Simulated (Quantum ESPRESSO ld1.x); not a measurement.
Values are calculated unless marked as measured or tabulated.
All-electron atom: Pu60+ in [Ar] 3d10 4s2 4p4. Code: ld1.x of Quantum ESPRESSO 7.5. Model: scalar-relativistic Kohn-Sham, LDA (Slater exchange, Perdew-Wang correlation), spin-polarised, spherical densities, point nucleus; open shells are filled with parallel spins first.

Unscreened Slater integrals over Kohn-Sham orbitals (hartree). They are taken over the spin-up orbitals.

\begin{tabular}{lr}
integral & value \\ \hline
F0(4p,4p) & 3.0583 \\
F2(4p,4p) & 1.5796 \\
F0(4p,4s) & 3.1244 \\
G1(4p,4s) & 2.0829 \\
F0(4p,3d) & 3.8611 \\
F2(4p,3d) & 1.1449 \\
G1(4p,3d) & 0.36980 \\
G3(4p,3d) & 0.37767 \\
F0(4s,4s) & 3.1987 \\
F0(4s,3d) & 3.9858 \\
G2(4s,3d) & 0.39911 \\
F0(3d,3d) & 6.8948 \\
F2(3d,3d) & 3.5388 \\
F4(3d,3d) & 2.2830 \\
\end{tabular}

Derived for the open shells (J is the average intra-shell exchange parameter used in DFT+U). 4p: J = F2/5 = 0.3159 hartree.

Cost: the calculation behind this took 0.82 s of wall time on one thread of Intel Xeon at 2.6 GHz. The host was shared with other jobs.
